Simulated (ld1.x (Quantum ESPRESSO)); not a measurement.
## Building the ultrasoft potential for aluminium (LDA (PZ), scalar-relativistic).

The input file (ld1.x (Quantum ESPRESSO) 7.5):

```
&input
   title='Al', zed=13., rel=1, dft='PZ', iswitch=3,
   config='[Ne] 3s2 3p0 3d-2',
   nld=3, rlderiv=2.95, eminld=-3.0, emaxld=5.0, deld=0.02
 /
 &inputp
   pseudotype=3, tm=.true., lloc=-1, rcloc=1.95,
   nlcc=.false.,
   which_augfun='PSQ', rmatch_augfun=1.55,
   file_pseudopw='Al.UPF', file_wfcaegen='ae.wfc', file_wfcncgen='nc.wfc', file_beta='beta', file_chi='chi', file_wfcusgen='us.wfc'
 /
5
3S  1  0   2.00   0.00  1.75  2.25  0.0
3S  1  0   0.00   3.50  1.75  2.25  0.0
3P  2  1   0.00   0.00  2.45  2.60  0.0
3P  2  1   0.00  -0.35  2.45  2.60  0.0
3D  3  2  -2.00  -0.10  2.45  2.70  0.0
 &test
   configts(1)='3s2 3p0'
 /
```

Command:

```bash
ld1.x < Al.in > Al.out
```

The program printed (shortened: banner, matrices, multipoles, cross overlaps and the repeated all-electron block are left out):

```
Program LD1 v.7.5

     !!!!!!!!!!!!!!!!!!! WARNING !!!!!!!!!!!!!!!!!!!!!!!
     Message from routine ld1_readin:
     US requires at least two energies per channel 3D
     !!!!!!!!!!!!!!!!!!!!!!!!!!!!!!!!!!!!!!!!!!!!!!!!!!!
     --------------------------- All-electron run ----------------------------

     Al
     scalar relativistic calculation

     atomic number is 13.00
     dft =PZ   lsd =0 sic =0 latt =0  beta=0.20 tr2=1.0E-14
     Exchange-correlation= PZ
                           (   1   1   0   0   0   0   0)
     mesh =1135 r(mesh) = 100.48924 a.u. xmin = -7.00 dx = 0.01250
     1 Ry =  13.60569312 eV, c = 137.03599908

     n l     nl                  e(Ry)          e(Ha)          e(eV)
     1 0     1S 1( 2.00)      -111.1906       -55.5953     -1512.8250
     2 0     2S 1( 2.00)        -8.5158        -4.2579      -115.8628
     2 1     2P 1( 6.00)        -5.7395        -2.8698       -78.0899
     3 0     3S 1( 2.00)        -1.0969        -0.5484       -14.9235
     3 1     3P 1( 0.00)        -0.6730        -0.3365        -9.1570

     final scf error:  5.1E-15 reached in  15 iterations

     Etot =    -483.097743 Ry,    -241.548871 Ha,   -6572.879633 eV

     Ekin =     483.494400 Ry,     241.747200 Ha,    6578.276431 eV
     Encl =   -1150.181276 Ry,    -575.090638 Ha,  -15649.013474 eV
     Eh   =     218.159124 Ry,     109.079562 Ha,    2968.206091 eV
     Exc  =     -34.569990 Ry,     -17.284995 Ha,    -470.348681 eV

     normalization and overlap integrals

     s(1S/1S) =  1.000000  <r> =   0.1206  <r2> =    0.0196  r(max) =   0.0789
     s(2S/2S) =  1.000000  <r> =   0.6288  <r2> =    0.4745  r(max) =   0.4954
     s(2P/2P) =  1.000000  <r> =   0.6040  <r2> =    0.4644  r(max) =   0.4264
     s(3S/3S) =  1.000000  <r> =   2.3675  <r2> =    6.4711  r(max) =   2.0088
     s(3P/3P) =  1.000000  <r> =   2.8818  <r2> =    9.6954  r(max) =   2.3930

     ------------------------ End of All-electron run ------------------------

     --------------------- Generating US pseudopotential ---------------------

      Generating local potential from pseudized AE potential:
      Matching radius rcloc =   1.9500

      Local pseudo, rcloc= 1.935 Estimated cut-off energy=     6.14 Ry
      Wfc-us  3S rcutus= 2.248  Estimated cut-off energy=     9.11 Ry
      Wfc-us  3S rcutus= 2.248  Estimated cut-off energy=    21.44 Ry
      Wfc-us  3P rcutus= 2.612  Estimated cut-off energy=    11.13 Ry
      Wfc-us  3P rcutus= 2.612  Estimated cut-off energy=    11.85 Ry
      Wfc-us  3D rcutus= 2.678  Estimated cut-off energy=    15.21 Ry

     Q pseudized with Bessel functions
     Expected ecutrho=     159.5630 due to l1=  2   l2=  2

     ------------------- End of pseudopotential generation -------------------

     Computing logarithmic derivative in   2.94121
     Computing logarithmic derivative in   2.94121
     Computing the partial wave expansion
     R is outside the sphere for l=    0 j= 0.00
     R is outside the sphere for l=    0 j= 0.00
     R is outside the sphere for l=    1 j= 0.00
     R is outside the sphere for l=    1 j= 0.00
     R is outside the sphere for l=    2 j= 0.00

     ---------------------- Testing the pseudopotential ----------------------

     Al
     scalar relativistic calculation

     atomic number is 13.00   valence charge is  3.00
     dft =PZ   lsd =0 sic =0 latt =0  beta=0.20 tr2=1.0E-14
     mesh =1135 r(mesh) = 100.48924 xmin = -7.00 dx = 0.01250

     n l     nl             e AE (Ry)        e PS (Ry)    De AE-PS (Ry)
     1 0     3S   1( 2.00)       -1.09686       -1.09686        0.00000
     2 1     3P   1( 0.00)       -0.67303       -0.67303        0.00000

     eps = 4.2E-16  iter =  3

     Etot =    -483.097743 Ry,    -241.548871 Ha,   -6572.879633 eV
     Etotps =    -3.468595 Ry,      -1.734297 Ha,     -47.192636 eV

     Ekin =       0.908703 Ry,       0.454351 Ha,      12.363528 eV
     Encl =      -5.854511 Ry,      -2.927256 Ha,     -79.654682 eV
     Ehrt =       1.520551 Ry,       0.760276 Ha,      20.688155 eV
     Ecxc =      -0.814607 Ry,      -0.407304 Ha,     -11.083297 eV
     Epseu=       0.771270 Ry,       0.385635 Ha,      10.493659 eV

     ---------------------- End of pseudopotential test ----------------------
```

Generation and configuration tests took about 0.63 s on one core of a shared server CPU.

Transferability test of the new file with ld1.x, input:

```
&input
   title='Al', zed=13., rel=1, dft='PZ', iswitch=2,
   config='[Ne] 3s2 3p0 3d-2'
 /
 &test
   file_pseudo='Al.UPF', nconf=10,
   configts(1)='3s2 3p0',
   configts(2)='3s2 3p1',
   configts(3)='3s1 3p0',
   configts(4)='3s2 3p0.5',
   configts(5)='3s1 3p1',
   configts(6)='3s0 3p3',
   configts(7)='3s2 3p1.3',
   configts(8)='3s1 3p2',
   configts(9)='3s2 3p1', lsdts(9)=1,
   configts(10)='3s1 3p0', lsdts(10)=1
 /
```

```bash
ld1.x < Al.test.in > Al.test.out
```

Pseudopotential blocks of its output, shortened (energy terms left out):

```
     ---------------------- Testing the pseudopotential ----------------------

     n l     nl             e AE (Ry)        e PS (Ry)    De AE-PS (Ry)
     1 0     3S   1( 2.00)       -1.09686       -1.09686        0.00000
     2 1     3P   1( 0.00)       -0.67303       -0.67303        0.00000

     eps = 4.2E-16  iter =  3

     Etot =    -483.097743 Ry,    -241.548871 Ha,   -6572.879633 eV
     Etotps =    -3.468595 Ry,      -1.734297 Ha,     -47.192636 eV

     ---------------------- End of pseudopotential test ----------------------

          ---------------------- Testing the pseudopotential ----------------------

     n l     nl             e AE (Ry)        e PS (Ry)    De AE-PS (Ry)
     1 0     3S   1( 2.00)       -0.57591       -0.57660        0.00069
     2 1     3P   1( 1.00)       -0.20498       -0.20522        0.00024

     eps = 1.4E-15  iter =  9

     Etot =    -483.527466 Ry,    -241.763733 Ha,   -6578.726321 eV
     Etotps =    -3.898606 Ry,      -1.949303 Ha,     -53.043230 eV
     dEtot_ae =      -0.429724 Ry
     dEtot_ps =      -0.430011 Ry,   Delta E=       0.000287 Ry

     ---------------------- End of pseudopotential test ----------------------
```

The test run then stopped with an error in chargeps: “negative rho”.
